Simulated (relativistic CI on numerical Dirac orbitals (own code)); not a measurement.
# Pa3+: 6p photoemission

Computed with this model: Dirac-Coulomb-Breit CI, separate exchange-only KLI orbitals for each configuration, model QED, valence Slater integrals scaled by 0.8, multiplet model of photoemission in the sudden approximation; configurations [Rn] 5f2 → [Xe] 4f14 5d10 5f2 6s2 6p5; 300 K; Lorentzian 1.12 eV and Gaussian 0.5 eV FWHM. Energies are those of the free ion, without screening or charge transfer. The energies are binding energies and can lie tens of eV above those of solids. S is read from ⟨S²⟩ = S(S + 1).

Computed curve for free ion, scaled to 100 at the maximum (points under 2 are left out and the grid is thinned):

Energy (eV), Intensity and a bar:
```
     41.0        2.1 
     41.4        2.4 
     41.6        2.7 
     42.0        3.2 
     42.2        3.6 
     42.6        4.4 #
     43.0        5.7 #
     43.2        6.6 #
     43.6        9.1 ##
     43.8       11.0 ###
     44.2       17.1 #####
     44.6       29.1 ########
     44.8       37.9 ###########
     45.2       56.4 #################
     45.6       71.0 #####################
     45.8       79.7 ########################
     46.2       98.4 ##############################
     46.4      100.0 ##############################
     46.8       79.9 ########################
     47.2       54.3 ################
     47.4       45.4 #############
     47.8       31.6 #########
     48.0       26.4 #######
     48.4       19.7 #####
     48.8       15.0 ####
     49.0       12.8 ###
     49.4        9.2 ##
     49.6        7.8 ##
     50.0        5.9 #
     50.4        4.8 #
     50.6        4.4 #
     51.0        3.9 #
     51.4        3.7 #
     51.6        3.6 
     52.0        3.7 #
     52.2        3.8 #
     52.6        4.3 #
     53.0        5.2 #
     53.2        5.9 #
     53.6        8.1 ##
     53.8       10.0 ##
     54.2       16.7 ####
     54.6       30.2 #########
     54.8       38.6 ###########
     55.2       44.7 #############
     55.4       40.0 ############
     55.8       28.9 ########
     56.2       27.2 ########
     56.4       29.8 #########
     56.8       34.9 ##########
     57.2       29.0 ########
     57.4       23.2 ######
     57.8       13.4 ###
     58.0       10.2 ###
     58.4        6.4 #
     58.8        4.4 #
     59.0        3.8 #
     59.4        2.8 
     59.6        2.5 
     60.0        2.0
```

The ground state has S = 0.94, and the centroid lies at 49.47 eV.
